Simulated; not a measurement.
The hassium ion Hs2+, 106 electrons, occupied as [Rn] 5f14 6d5 7s1.

Method: Dirac Kohn-Sham, exchange-only B88, spin-unpolarised, spherical densities, finite nucleus; open shells fill j = l - 1/2 first; Fermi nuclear charge, rms radius 5.97 fm (estimated from 0.836 A^(1/3) + 0.57 fm); computed with a radial shooting solver on a logarithmic mesh with Libxc functionals.

Energy parts (hartree):
| part | energy |
|---|---|
| total | -42856.0251 |
| kinetic | 58847.9359 |
| electron-nucleus | -116466.5269 |
| Hartree | 15410.4357 |
| exchange | -647.8698 |

Orbitals (lengths in bohr, moments of r in powers of bohr):
orbital,occ.,eigenvalue (hartree),<r>,<1/r>,small-component weight
1s1/2,2,-6376.102,0.01052,169.8,1.88e-01
2s1/2,2,-1273.080,0.04319,44.91,4.59e-02
2p1/2,2,-1238.264,0.03386,45.30,4.64e-02
2p3/2,4,-913.6269,0.04654,27.52,3.60e-02
3s1/2,2,-337.7545,0.1139,15.89,1.61e-02
3p1/2,2,-320.9113,0.1056,15.89,1.61e-02
3p3/2,4,-243.0900,0.1282,11.16,1.30e-02
3d3/2,4,-216.6369,0.1095,11.06,1.29e-02
3d5/2,6,-202.7323,0.1158,10.30,1.22e-02
4s1/2,2,-94.64897,0.2447,6.784,6.19e-03
4p1/2,2,-86.51705,0.2404,6.699,6.11e-03
4p3/2,4,-64.68129,0.2822,5.086,4.91e-03
4d3/2,4,-51.96543,0.2741,4.917,4.69e-03
4d5/2,6,-48.30439,0.2855,4.647,4.43e-03
4f5/2,6,-31.57583,0.2655,4.427,4.08e-03
4f7/2,8,-30.51591,0.2708,4.326,3.97e-03
5s1/2,2,-23.90366,0.4881,3.120,2.28e-03
5p1/2,2,-20.35400,0.4980,3.014,2.17e-03
5p3/2,4,-14.29781,0.5823,2.388,1.70e-03
5d3/2,4,-9.11785,0.6225,2.178,1.46e-03
5d5/2,6,-8.24397,0.6491,2.066,1.36e-03
6s1/2,2,-4.44494,1.029,1.346,6.23e-04
6p1/2,2,-3.25203,1.113,1.229,5.30e-04
5f5/2,6,-2.27469,0.7936,1.648,9.12e-04
6p3/2,4,-2.13092,1.359,0.9591,3.56e-04
5f7/2,8,-2.10970,0.8143,1.603,8.72e-04
6d3/2,4,-0.83842,1.852,0.6928,1.85e-04
7s1/2,1,-0.83185,2.534,0.5030,1.01e-04
6d5/2,1,-0.75779,1.975,0.6458,1.61e-04

The highest occupied level is 6d5/2 at -20.620 eV. For comparison, the ionisation energy in NIST's Atomic Spectra Database is 29.3 eV (semi-empirical). In exact Kohn-Sham theory the highest level is minus the ionisation energy, but local and semilocal functionals leave it too shallow, through self-interaction and a potential that decays too fast; potentials with the right tail come closer. Summed over all electrons, <r^2> = 61.82 bohr^2, which gives a Langevin (diamagnetic) susceptibility term of -49 x 10^-6 cm^3/mol. The electron density at the nucleus is 2.461e+07 e/bohr^3. The density falls to 0.001 e/bohr^3 at r = 4.01 bohr.

Beside tabulated values, note that spin-unpolarised runs miss the spin-polarisation part of the exchange energy of open shells.

The calculation behind this took 0.21 s (wall time) on one thread (processor not recorded).
